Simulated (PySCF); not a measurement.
# A failing input for OPb3⁺

```python
from pyscf import gto, scf, mp

mol = gto.M(
    atom='O 0 -0.5573 -0.882; Pb 0 -0.1045 1.5558; Pb 2.079 0.07 -0.7403; Pb -2.079 0.07 -0.7403',
    basis='sbkjc',
    ecp={'O': 'sbkjc', 'Pb': 'sbkjc'},
    charge=1,
    spin=1,
    symmetry=True,
    verbose=4,
)
mf = scf.UHF(mol)
mf.level_shift = -0.2
mf.kernel()
mp.MP2(mf).kernel()
mf.dip_moment()
print('orbital energies (hartree):', [e[max(0, n-3):n+3].round(4) for e, n in zip(mf.mo_energy, mol.nelec)])
```

```bash
$ OMP_NUM_THREADS=1 python input.py
```

The log, shortened:

```
[earlier lines left out]
[30 cycles left out]
cycle= 41 E= -25.564652385234  delta_E= 0.0118  |g|= 0.0804  |ddm|= 1.83
cycle= 42 E= -25.5740449426384  delta_E= -0.00939  |g|= 0.0851  |ddm|= 1.84
cycle= 43 E= -25.5651821033883  delta_E= 0.00886  |g|= 0.0801  |ddm|= 1.84
cycle= 44 E= -25.5727931387635  delta_E= -0.00761  |g|= 0.0841  |ddm|= 1.84
cycle= 45 E= -25.5641356722625  delta_E= 0.00866  |g|= 0.0812  |ddm|= 1.84
cycle= 46 E= -25.5734951776622  delta_E= -0.00936  |g|= 0.0839  |ddm|= 1.84
cycle= 47 E= -25.5633273128322  delta_E= 0.0102  |g|= 0.0787  |ddm|= 1.85
cycle= 48 E= -25.5748136992425  delta_E= -0.0115  |g|= 0.0827  |ddm|= 1.85
cycle= 49 E= -25.564554430621  delta_E= 0.0103  |g|= 0.0792  |ddm|= 1.84
cycle= 50 E= -25.5755849232929  delta_E= -0.011  |g|= 0.0818  |ddm|= 1.84
SCF not converged.
SCF energy = -25.5755849232929 after 50 cycles  <S^2> = 0.7720806  2S+1 = 2.02196

******** <class 'pyscf.mp.ump2.UMP2'> ********
nocc = (np.int64(9), np.int64(8)), nmo = (32, 32)
Init E(MP2) = -0.244901139927856
cycle = 1  E_corr(MP2) = -0.244650908567741  dE = 0.00025023136  norm(t2) = 0.0163369
cycle = 2  E_corr(MP2) = -0.24473633873256  dE = -8.54301648e-05  norm(t2) = 0.00110805
cycle = 3  E_corr(MP2) = -0.244738165736644  dE = -1.82700408e-06  norm(t2) = 8.48382e-05
cycle = 4  E_corr(MP2) = -0.244738382194008  dE = -2.16457364e-07  norm(t2) = 5.1948e-06
cycle = 5  E_corr(MP2) = -0.244738380901368  dE = 1.29263977e-09  norm(t2) = 1.28668e-07
E(UMP2) = -25.8203233041943  E_corr = -0.244738380901368
E(SCS-UMP2) = -25.8129040287614  E_corr = -0.237319105468517
E_corr(same-spin) = -0.0650387903228362
E_corr(oppo-spin) = -0.179699590578532

WARN: System has nonzero charge 1; the dipole moment is origin-dependent.
Location of origin: [0. 0. 0.]

Dipole moment(X, Y, Z, Debye): -0.00000,  1.94448,  1.95211
orbital energies (hartree): [array([-0.5731, -0.4931, -0.4786, -0.3436, -0.3289, -0.2925]), array([-0.5672, -0.5592, -0.4707, -0.3733, -0.3458, -0.3235])]
```

Which setting is at fault, why, and what does a mended input give?

The level shift (hartree) (-0.2): a negative shift narrows the gap and lets the occupation swap. With this edit
```diff
- mf.level_shift = -0.2
```
the run finishes: E(SCF) = -25.651649 Eh, E(MP2) − E(SCF) = -0.22313 Eh, ⟨S²⟩ = 0.852.

The dipole of an ion depends on the origin. No search for the lowest solution was made.

Of two timed runs behind this (inputs of 4 atoms; 1 unconverged or failed), the shorter lasted 1.7 s of wall time and the longer 2.5 s, on one thread of Arm Neoverse N1. The hosts were shared with other jobs.
